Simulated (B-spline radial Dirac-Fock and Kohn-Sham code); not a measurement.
## Binding energies of Yb²⁺

System: the Yb²⁺ ion, configuration 1s2 2s2 2p6 3s2 3p6 3d10 4s2 4p6 4d10 4f14 5s2 5p6, inside a Watson sphere of charge -2 and radius 2 Å (a model of the Madelung potential; inside it an electron's potential energy is raised by 14.4 eV); nuclear rms radius 5.3108 fm (A = 174).

Input file task.json (cfg lists n, l and occupation; rrms is the nuclear radius in fm):

```json
{"items": [{
  "Z": 70,
  "q": 2,
  "cfg": [[1, 0, 2], [2, 0, 2], [2, 1, 6], [3, 0, 2], [3, 1, 6], [3, 2, 10], [4, 0, 2], [4, 1, 6], [4, 2, 10], [4, 3, 14], [5, 0, 2], [5, 1, 6]],
  "A": 174,
  "rrms": 5.3108,
  "watson": [-2, 2.0],
  "do": ["binding"]
}]}
```

Launch: `python xray_run.py task.json out`

Calculated with a B-spline atomic structure program, using multi-electron Dirac-Fock with separately optimised hole states, Breit and Lamb-shift corrections added in first order. The model has no electron correlation. Energies are counted from the vacuum level.

All terms are in eV, carry their sign (relaxation lowers the binding energy) and add up to the binding energy; ⟨r⟩ is the mean radius of the orbital in the initial state.

| subshell | −ε (Koopmans) | relaxation | Breit | QED | binding energy | ⟨r⟩ (bohr) |
| --- | --- | --- | --- | --- | --- | --- |
| K (1s) | 61705.4 | -85.72 | -190.65 | -99.45 | 61329.6 | 0.020 |
| L1 (2s) | 10582.2 | -51.63 | -20.77 | -14.14 | 10495.6 | 0.083 |
| L2 (2p1/2) | 10069.7 | -55.84 | -34.42 | 0.22 | 9979.6 | 0.069 |
| L3 (2p3/2) | 9020.2 | -53.22 | -21.31 | -1.25 | 8944.4 | 0.076 |
| M1 (3s) | 2441.0 | -29.97 | -3.68 | -3.23 | 2404.1 | 0.216 |
| M2 (3p1/2) | 2215.5 | -30.84 | -6.33 | -0.03 | 2178.3 | 0.206 |
| M3 (3p3/2) | 1988.9 | -29.49 | -3.61 | -0.32 | 1955.5 | 0.220 |
| M4 (3d3/2) | 1610.6 | -31.90 | -2.68 | 0.24 | 1576.3 | 0.193 |
| M5 (3d5/2) | 1561.6 | -31.39 | -1.66 | 0.11 | 1528.6 | 0.198 |
| N1 (4s) | 508.0 | -12.67 | -0.75 | -0.76 | 493.8 | 0.489 |
| N2 (4p1/2) | 415.6 | -12.35 | -1.28 | 0.00 | 401.9 | 0.497 |
| N3 (4p3/2) | 363.8 | -11.25 | -0.65 | -0.07 | 351.9 | 0.528 |
| N4 (4d3/2) | 211.6 | -10.52 | -0.35 | 0.05 | 200.7 | 0.556 |
| N5 (4d5/2) | 201.9 | -10.12 | -0.15 | 0.02 | 191.6 | 0.567 |
| N6 (4f5/2) | 14.59 | -7.38 | 0.06 | 0.03 | 7.31 | 0.742 |
| N7 (4f7/2) | 13.00 | -7.09 | 0.13 | 0.02 | 6.06 | 0.760 |
| O1 (5s) | 66.16 | -1.66 | -0.10 | -0.11 | 64.28 | 1.235 |
| O2 (5p1/2) | 38.46 | -1.35 | -0.14 | 0.00 | 36.98 | 1.383 |
| O3 (5p3/2) | 31.98 | -1.07 | -0.06 | 0.00 | 30.86 | 1.492 |

For the deepest level, K (1s), the Breit terms make up -0.311 % of the binding energy, QED -0.162 % and orbital relaxation -0.140 %.

Spin-orbit splittings: 2p 1035.2 eV, 3p 222.8 eV, 3d 47.63 eV, 4p 50.06 eV, 4d 9.09 eV, 4f 1.24 eV, 5p 6.12 eV.
